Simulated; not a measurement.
All-electron atom: Hs in [Rn] 5f14 6d6 7s2.

Calculated with a radial shooting solver on a logarithmic mesh with Libxc functionals: scalar-relativistic Kohn-Sham, LDA (Slater exchange, Perdew-Wang correlation), spin-polarised, spherical densities, finite nucleus; open shells are filled with parallel spins first (spin-orbit coupling, left out, can overturn this in heavy ions); Fermi nuclear charge, rms radius 5.97 fm (estimated from 0.836 A^(1/3) + 0.57 fm); hard spherical wall at 3 bohr.

Energy parts (Ry):
total: -85004.5943
kinetic: 109156.8859
electron-nucleus: -223762.2855
Hartree: 30836.9002
exchange-correlation: -1236.0948

Orbitals (lengths in bohr, moments of r in powers of bohr; r(max) is where P^2 peaks):
orbital	occ.	eigenvalue (Ry)	<1/r>	r(max)
1s up	1	-12787.09	170.4	0.005810
1s down	1	-12787.09	170.4	0.005810
2s up	1	-2555.540	40.27	0.03685
2s down	1	-2555.530	40.27	0.03685
2p up	3	-1969.783	29.84	0.03348
2p down	3	-1969.773	29.84	0.03348
3s up	1	-676.2489	14.49	0.1060
3s down	1	-676.2441	14.49	0.1060
3p up	3	-519.0569	11.65	0.1133
3p down	3	-519.0520	11.65	0.1133
3d up	5	-415.7917	10.55	0.09359
3d down	5	-415.7843	10.55	0.09359
4s up	1	-187.4753	6.350	0.2349
4s down	1	-187.4666	6.350	0.2349
4p up	3	-136.5165	5.265	0.2599
4p down	3	-136.5081	5.265	0.2599
4d up	5	-97.20964	4.725	0.2625
4d down	5	-97.19997	4.725	0.2625
4f up	7	-59.56318	4.375	0.2218
4f down	7	-59.55405	4.375	0.2218
5s up	1	-45.32040	2.994	0.4704
5s down	1	-45.30152	2.994	0.4704
5p up	3	-28.50920	2.480	0.5346
5p down	3	-28.49126	2.480	0.5347
5d up	5	-14.47501	2.103	0.5906
5d down	5	-14.45493	2.104	0.5906
6s up	1	-6.28935	1.304	0.9564
6s down	1	-6.20510	1.312	0.9540
6p up	3	-2.19339	0.9916	1.175
6p down	3	-2.05448	0.9990	1.169
5f up	7	-1.66077	1.611	0.6717
5f down	7	-1.61704	1.619	0.6711
6d up	5	1.00879	0.7476	1.570
6d down	1	1.17848	0.7491	1.565
7s up	1	1.39225	0.6939	1.999
7s down	1	1.54323	0.6897	2.002
7p up	0	3.28482	0.7237	2.195
7p down	0	3.41071	0.7200	2.197
6f up	0	3.85697	0.6671	2.027
6f down	0	4.01351	0.6612	2.033
7d up	0	6.02846	0.7883	2.349
7d down	0	6.14578	0.7891	2.350

The highest occupied level is 7s down at 20.997 eV. Summed over all electrons, <r^2> = 60.07 bohr^2, which gives a Langevin (diamagnetic) susceptibility term of -47.6 x 10^-6 cm^3/mol. The pressure on the wall is 1320 GPa.

Time and hardware: the run behind this needed 0.37 s of wall time on one thread (processor not recorded).
